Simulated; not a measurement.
Reactions of C$_{3}$H$_{8}$SSi, SMILES `C=CCS[SiH3]`.

Isolated molecules relaxed with PBE0-D4/def2-TZVP; ΔE leaves out vibrations. CCSD(T)/CBS is the MP2 limit (def2-TZVPP, def2-QZVPP) plus CCSD(T) − MP2 in def2-TZVPP, frozen cores. This one scheme is used for every species. DFT in def2-TZVPP. B3LYP here is the variant with VWN-RPA as its local correlation; programs differ in this. For As, Ga outer-core shells are correlated without core-valence functions, which leaves a few kJ/mol of doubt a bond. Scalar relativity is left out up to krypton. One conformer a species, not always the lowest.

```json
{"reaction": "`C=CCS[SiH3]` + `N[SiH2]F` → `F[SiH2]N[SiH3]` + `C=CCS`", "CCSD/CBS(def2) (kJ/mol)": "6", "B3LYP-D4 (kJ/mol)": "10", "B2PLYP (kJ/mol)": "6"}
{"reaction": "`C=CCS[SiH3]` + `O[SiH](F)F` → `F[SiH](F)O[SiH3]` + `C=CCS`", "CCSD/CBS(def2) (kJ/mol)": "-47", "B3LYP-D4 (kJ/mol)": "-44", "B2PLYP (kJ/mol)": "-49"}
{"reaction": "`C=CCS[SiH3]` + `[Cl][GaH2]` → `C=C[CH2][GaH][Cl]` + `[SiH3]S`", "CCSD/CBS(def2) (kJ/mol)": "-48", "B3LYP-D4 (kJ/mol)": "-42", "B2PLYP (kJ/mol)": "-46"}
{"reaction": "`C=CCS[SiH3]` + `O[Si](Cl)(Cl)Cl` → `C=CO[Si](Cl)(Cl)Cl` + `CS[SiH3]`", "CCSD/CBS(def2) (kJ/mol)": "45", "B3LYP-D4 (kJ/mol)": "35", "B2PLYP (kJ/mol)": "39"}
{"reaction": "`C=CCS[SiH3]` + `OCBF` → `OC([SiH3])BF` + `C=CCS`", "CCSD/CBS(def2) (kJ/mol)": "72", "B3LYP-D4 (kJ/mol)": "70", "B2PLYP (kJ/mol)": "69"}
{"reaction": "`C=CCS[SiH3]` + `BN[SiH2]F` → `BN([SiH3])[SiH2]F` + `C=CCS`", "CCSD/CBS(def2) (kJ/mol)": "20", "B3LYP-D4 (kJ/mol)": "24", "B2PLYP (kJ/mol)": "22"}
{"reaction": "`C=CCS[SiH3]` + `C[SiH2]N` → `C=CN[SiH2]C` + `CS[SiH3]`", "CCSD/CBS(def2) (kJ/mol)": "13", "B3LYP-D4 (kJ/mol)": "5", "B2PLYP (kJ/mol)": "5"}
{"reaction": "`C=CCS[SiH3]` + H₂O → `OCS[SiH3]` + `C=C`", "CCSD/CBS(def2) (kJ/mol)": "64", "B3LYP-D4 (kJ/mol)": "56", "B2PLYP (kJ/mol)": "54"}
{"reaction": "`C=CCS[SiH3]` + `C[AsH]C` → `C[As](C)[SiH3]` + `C=CCS`", "CCSD/CBS(def2) (kJ/mol)": "34", "B3LYP-D4 (kJ/mol)": "33", "B2PLYP (kJ/mol)": "34"}
{"reaction": "`C=CCS[SiH3]` + H₂ → `C=CC` + `[SiH3]S`", "CCSD/CBS(def2) (kJ/mol)": "-73", "B3LYP-D4 (kJ/mol)": "-66", "B2PLYP (kJ/mol)": "-76"}
```

(1) Give the CCSD(T)/CBS values in the same order. (Best estimate.)

Largest T1 diagnostic: 0.013, for `OC([SiH3])BF`.

## Answers

(1) Computed: 9, -42, -47, 45, 72, 22, 14, 65, 34, -65 kJ/mol.

Wall-clock times of runs on species here (2 to 14 atoms): PBE0-D4/def2-TZVPP single point (25 runs), 0.05 to 9.5 s each on 2 to 4 threads, plus one NVIDIA H100 GPU for 2 of the runs; CCSD(T)/def2-QZVPP single point (6 runs), 0.15 to 14 s each on 2 to 4 threads, plus one NVIDIA H100 GPU for 3 of the runs; PBE0-D4/def2-TZVP relaxation (25 runs), 0.15 to 67 s each on 2 to 4 threads, plus one NVIDIA H100 GPU for 3 of the runs; PBE0-D4/def2-TZVP vibrational analysis (20 runs), 0.15 s to 3.9 min each on 2 to 4 threads, plus one NVIDIA H100 GPU for one of the runs. They ran on various AMD EPYC, Arm Neoverse and Intel Xeon processors (where recorded). Some hosts and some GPUs were shared with other jobs. The program was a development build.
